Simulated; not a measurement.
**Molecular dynamics of Si$_{17}$H$_{4}$F$_{4}$**

The input (input.yaml):

```yaml
accuracy: low
crystal:
  lattice:
    - [7.67918, 0.0, 0.0]
    - [3.83959, 6.650365, 0.0]
    - [0.0, 0.0, 18.418765]
  atoms:
    - { symbol: H, position: [0.1666667, 0.1666667, 0.0542925] }
    - { symbol: H, position: [0.6666667, 0.1666667, 0.0542925] }
    - { symbol: H, position: [0.1666667, 0.6666667, 0.0542925] }
    - { symbol: H, position: [0.6666667, 0.6666667, 0.0542925] }
    - { symbol: Si, position: [0.1666667, 0.1666667, 0.1357311] }
    - { symbol: Si, position: [0.6666667, 0.1666667, 0.1357311] }
    - { symbol: Si, position: [0.1666667, 0.6666667, 0.1357311] }
    - { symbol: Si, position: [0.6666667, 0.6666667, 0.1357311] }
    - { symbol: Si, position: [-0.16793857, 0.33197322, 0.17474876] }
    - { symbol: Si, position: [0.33751042, 0.33735269, 0.18143616] }
    - { symbol: Si, position: [-0.16264665, 0.83745786, 0.18112896] }
    - { symbol: Si, position: [0.33188289, 0.8319232, 0.17507731] }
    - { symbol: Si, position: [-0.21595726, 0.28316594, 0.29548352] }
    - { symbol: Si, position: [0.26374448, 0.26113299, 0.32638389] }
    - { symbol: Si, position: [-0.23940575, 0.7629381, 0.32724976] }
    - { symbol: Si, position: [0.28385965, 0.78423264, 0.29599527] }
    - { symbol: Si, position: [-0.07027684, -0.07095504, 0.29821543] }
    - { symbol: Si, position: [0.43156849, -0.06757033, 0.36910766] }
    - { symbol: Si, position: [-0.06657585, 0.43208258, 0.36672668] }
    - { symbol: Si, position: [0.4301262, 0.43046068, 0.29848146] }
    - { symbol: Si, position: [-0.02647732, 0.49558904, 0.56956367] }
    - { symbol: F, position: [-0.24465385, 0.53914505, 0.55145039] }
    - { symbol: F, position: [0.13307171, 0.2729375, 0.54936578] }
    - { symbol: F, position: [0.01958917, 0.64653567, 0.52768443] }
    - { symbol: F, position: [-0.0126668, 0.52523532, 0.65348569] }
basis:
  ecutwfc: 420.0
kpoints:
  mp_grid: { grid: [2, 2, 1] }
hamiltonian:
  xc: pbesol
  pseudopotentials: { kind: paw, paw: { folder: soft_1 } }
scf:
  occupations: { method: fermi_dirac, width: 0.02 }
  lower_state_search: "off"
md:
  timestep: 0.75
  n_steps: 200
  ensemble: nvt_langevin
  temperature: 500.0
  initial_velocities: maxwell_boltzmann
  seed: 774120
  friction: 0.05
  constraints: [{ sites: [0, 1, 2, 3, 4, 5, 6, 7] }]
```

Command:

```bash
$ dft run input.yaml --threads 2 --pin off --max-ram 5120MiB --backend cpu --events-out ev --progress --plain --runs-dir out
```

It starts from a partly relaxed structure (largest force component 0.07 eV/Å).

Output, in part (step lines):

```
md step     0: t =     0.00 fs  T =   500.0 K  F+E_penalty+E_count = -13828.32791436 eV  E_kin = 1.098710 eV  (11 SCF iters)
md step     1: t =     0.75 fs  T =   490.7 K  F+E_penalty+E_count = -13828.32648465 eV  E_kin = 1.078214 eV  (7 SCF iters)
md step     2: t =     1.50 fs  T =   488.3 K  F+E_penalty+E_count = -13828.31995246 eV  E_kin = 1.072907 eV  (7 SCF iters)
md step     3: t =     2.25 fs  T =   483.9 K  F+E_penalty+E_count = -13828.30785664 eV  E_kin = 1.063377 eV  (7 SCF iters)
md step     4: t =     3.00 fs  T =   463.7 K  F+E_penalty+E_count = -13828.29078016 eV  E_kin = 1.018927 eV  (7 SCF iters)
md step     5: t =     3.75 fs  T =   414.8 K  F+E_penalty+E_count = -13828.26978376 eV  E_kin = 0.911397 eV  (5 SCF iters)
md step     6: t =     4.50 fs  T =   391.8 K  F+E_penalty+E_count = -13828.24683119 eV  E_kin = 0.860995 eV  (5 SCF iters)
md step     7: t =     5.25 fs  T =   344.9 K  F+E_penalty+E_count = -13828.22254431 eV  E_kin = 0.757961 eV  (5 SCF iters)
[... lines left out ...]
```

The steps, from the saved trajectory:

```csv
time (fs),T (K),potential energy less start (eV)
0,500,0.000
4.5,392,0.081
9,323,0.239
13.5,363,0.379
18,357,0.495
22.5,329,0.619
27,540,0.547
31.5,491,0.528
36,460,0.584
40.5,362,0.652
45,440,0.634
49.5,460,0.637
54,381,0.647
58.5,384,0.679
63,424,0.756
67.5,364,0.938
72,370,1.112
76.5,472,1.158
81,584,1.185
85.5,645,1.284
90,684,1.175
94.5,568,1.167
99,657,1.196
103.5,533,1.349
108,478,1.543
112.5,416,1.516
117,519,1.235
121.5,598,1.038
126,750,0.918
130.5,818,0.965
135,662,1.126
139.5,584,1.230
144,497,1.310
148.5,499,1.396
```

The run went to its last step. The mean temperature of the second half is 19 % above the set value. A run of 0.15 ps of so small a system gives no equilibrium averages. Limits of this set-up: slab without dipole correction, no dispersion correction for a molecule that may bind weakly, PAW files made for another functional, low accuracy level.

Mean squared displacements from the first frame to the last: H 0.00 Å², Si 0.03 Å², F 0.18 Å².

Last frame:

```xyz
25
Lattice="7.6792 0.0000 0.0000 3.8396 6.6504 0.0000 0.0000 0.0000 18.4188" Properties=species:S:1:pos:R:3
H 1.920 1.108 1.000
H 5.759 1.108 1.000
H 3.840 4.434 1.000
H 7.679 4.434 1.000
Si 1.920 1.108 2.500
Si 5.759 1.108 2.500
Si 3.840 4.434 2.500
Si 7.679 4.434 2.500
Si -0.004 2.151 3.157
Si 3.934 2.226 3.272
Si 1.989 5.479 3.400
Si 5.704 5.643 3.137
Si -0.509 1.920 5.343
Si 3.155 1.560 5.834
Si 1.146 4.929 5.959
Si 5.196 5.285 5.504
Si -0.683 -0.540 5.649
Si 3.132 -0.425 6.735
Si 1.351 2.684 6.799
Si 4.887 2.910 5.640
Si 1.863 3.615 10.604
F 0.435 3.771 10.077
F 2.374 2.132 10.111
F 3.008 4.588 10.117
F 1.834 3.395 12.185
```

Run time: 18 min on 2 threads of Arm Neoverse V2, with other jobs on the host, peak memory 1.2 GiB.
